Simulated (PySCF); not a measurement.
C₅H₆O₂, SMILES CC(=O)[C@H]1C=CO1.

Geometry: PBE0-D3(BJ)/def2-SVP. The structure was generated by enumeration; whether it is a known compound was not checked. One conformer was computed; it need not be the lowest.

Vertical ionisation energy (IE) and electron affinity (EA) in eV. Rows of orbital energies are one-electron estimates. Where ΔSCF, EOM or ADC give a negative EA the extra electron is unbound and the value depends on the basis.

```json
[
 {"level": "−ε(HOMO), −ε(LUMO), ωB97X/def2-TZVP (PySCF)", "IE": "9.42", "EA": "-1.47"},
 {"level": "−ε(HOMO), −ε(LUMO), PBE/def2-TZVP (PySCF)", "IE": "5.76", "EA": "1.94"}
]
```
